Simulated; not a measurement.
Species: Rn XIV. Configuration: [Xe] 4f14 5d5.

Calculated with a radial shooting solver on a logarithmic mesh with Libxc functionals: non-relativistic Kohn-Sham, PBE, spin-polarised, spherical densities, point nucleus; open shells are filled with parallel spins first (spin-orbit coupling, left out, can overturn this in heavy ions); relativity is left out, which matters for an element this heavy.

Energy parts (hartree):
total: -21819.4860
kinetic: 21815.1738
electron-nucleus: -51235.8753
Hartree: 7984.1327
exchange-correlation: -382.9172

Orbitals (lengths in bohr, moments of r in powers of bohr; <r^-3> diverges for s and p1/2; r(90%) holds 90 % of the orbital's charge):
| orbital | occ. | eigenvalue (hartree) | <r> | <r^-3> | r(90%) |
|---|---|---|---|---|---|
| 1s up | 1 | -3215.439 | 0.01759 | - | 0.0313 |
| 1s down | 1 | -3215.438 | 0.01759 | - | 0.0313 |
| 2s up | 1 | -555.4617 | 0.07383 | - | 0.113 |
| 2s down | 1 | -555.4231 | 0.07383 | - | 0.113 |
| 2p up | 3 | -536.2734 | 0.06231 | 22770 | 0.100 |
| 2p down | 3 | -536.2436 | 0.06231 | 22780 | 0.100 |
| 3s up | 1 | -141.9180 | 0.1849 | - | 0.269 |
| 3s down | 1 | -141.9013 | 0.1849 | - | 0.269 |
| 3p up | 3 | -132.6874 | 0.1757 | 5072 | 0.261 |
| 3p down | 3 | -132.6709 | 0.1756 | 5072 | 0.261 |
| 3d up | 5 | -115.4662 | 0.1527 | 915.0 | 0.235 |
| 3d down | 5 | -115.4400 | 0.1527 | 914.9 | 0.235 |
| 4s up | 1 | -39.64777 | 0.3996 | - | 0.570 |
| 4s down | 1 | -39.62053 | 0.3995 | - | 0.569 |
| 4p up | 3 | -35.50626 | 0.4006 | 1262 | 0.577 |
| 4p down | 3 | -35.47645 | 0.4005 | 1261 | 0.577 |
| 4d up | 5 | -27.82878 | 0.4006 | 206.0 | 0.593 |
| 4d down | 5 | -27.79200 | 0.4003 | 206.0 | 0.592 |
| 4f up | 7 | -17.30946 | 0.3965 | 50.02 | 0.618 |
| 4f down | 7 | -17.26796 | 0.3956 | 50.15 | 0.616 |
| 5s up | 1 | -13.85318 | 0.8301 | - | 1.16 |
| 5s down | 1 | -13.63936 | 0.8281 | - | 1.16 |
| 5p up | 3 | -12.29678 | 0.8654 | 295.2 | 1.22 |
| 5p down | 3 | -12.07791 | 0.8640 | 298.4 | 1.22 |
| 5d up | 5 | -9.58068 | 0.9526 | 41.73 | 1.36 |
| 5d down | 0 | -9.35938 | 0.9543 | 41.86 | 1.37 |

The highest occupied level is 5d up at -260.70 eV. The spin density at the nucleus is -5.380 e/bohr^3 (1s -0.187, 2s -0.938, 3s -0.879, 4s 0.737, 5s -4.113). Summed over all electrons, <r^2> = 18.11 bohr^2, which gives a Langevin (diamagnetic) susceptibility term of -14.3 x 10^-6 cm^3/mol. For comparison, the ionisation energy in NIST's Atomic Spectra Database is 264 eV (theoretical). In exact Kohn-Sham theory the highest level is minus the ionisation energy, but local and semilocal functionals leave it too shallow, through self-interaction and a potential that decays too fast; potentials with the right tail come closer. The electron density at the nucleus is 4.58e+05 e/bohr^3. Virial ratio -V/T = 2.00020.

Time and hardware: the run behind this needed 0.39 s on one thread (processor not recorded).
